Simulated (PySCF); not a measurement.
B(H)3(SH2) (BH5S), SMILES B.S (of its parts, which are bonded in the computed structure), neutral, multiplicity 1.

Geometry: PBE0-D3(BJ)/def2-TZVP.

Level of theory: PBE0/def2-TZVPD (PySCF).

Isolated molecule, no solvent.

```yaml
total_energy: -425.85869 hartree
point_group: Cs
highest_occupied_level: -8.37 eV
lowest_empty_level: -0.61 eV
orbital_gap: 7.76 eV
dipole_moment: 3.79 D
quadrupole, principal values (traceless, Buckingham form, about the centre of nuclear charge): -5.11, 1.94, 3.17 D·Å
mean_static_polarisability: 42.9 bohr³ (6.36 Å³)
polarisability_principal_values: 38.0, 39.0, 51.6 bohr³
```
